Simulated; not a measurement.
Consider the ligand exchange at the Al–O bond: `[CH3][Al-]1([CH3])[O]C=CC=[O+]1` + `N=C=O` → `[CH3][Al]([CH3])[N]=C=O` + `O=C/C=C\O`.

Isolated molecules relaxed with PBE0-D4/def2-TZVP; ΔE leaves out vibrations. CCSD(T)/CBS is the MP2 limit (def2-TZVPP, def2-QZVPP) plus CCSD(T) − MP2 in def2-TZVPP, frozen cores. This one scheme is used for every species. DFT in def2-TZVPP. B3LYP here is the variant with VWN-RPA as its local correlation; programs differ in this. Each species was taken in one conformer, which may not be the lowest.

```tsv
level	ΔE (kJ/mol)	difference from CCSD(T)/CBS
LDA (SPW92)	91.3	-9.9
PBE0-D4	99.5	-1.7
B3LYP-D4	103.9	2.7
CAM-B3LYP-D4	104.2	3.0
ωB97X-V	103.4	2.2
PBE	85.0	-16.2
CAM-B3LYP	96.9	-4.3
CCSD/def2-TZVPP	101.9	0.7
CCSD(T)/def2-TZVPP	101.0	-0.2
MP2/def2-QZVPP	97.6	-3.6
CCSD(T)/CBS	101.2	0
```

Largest T1 diagnostic among the species: 0.018.

From PBE to PBE0 (25 % exact exchange), in def2-TZVPP and without D4, ΔE moves by +7.5 kJ/mol. Leaving LDA and LC-ωPBE aside and taking each functional with its dispersion term where it has one, the values, not all of them listed here, spread over 19.2 kJ/mol, from PBE-D4 to BHLYP-D4. LDA lies +6.2 kJ/mol from PBE without D4.

CCSD(T)/CBS has its own doubt, a few kJ/mol and more with outer-core shells, so smaller differences from it don't rank the levels.

Wall-clock times of runs on species here (4 to 17 atoms): PBE-D4/def2-TZVPP single point (4 runs), 1.2 to 2.5 s each on 2 to 4 threads, plus one NVIDIA H100 GPU for one of the runs; PBE0-D4/def2-TZVP vibrational analysis (3 runs), 16 s to 2.7 min each on 2 to 4 threads. The processor was AMD EPYC 7R13 (where recorded). Some hosts and some GPUs were shared, so the times are rough. The program was a development build.
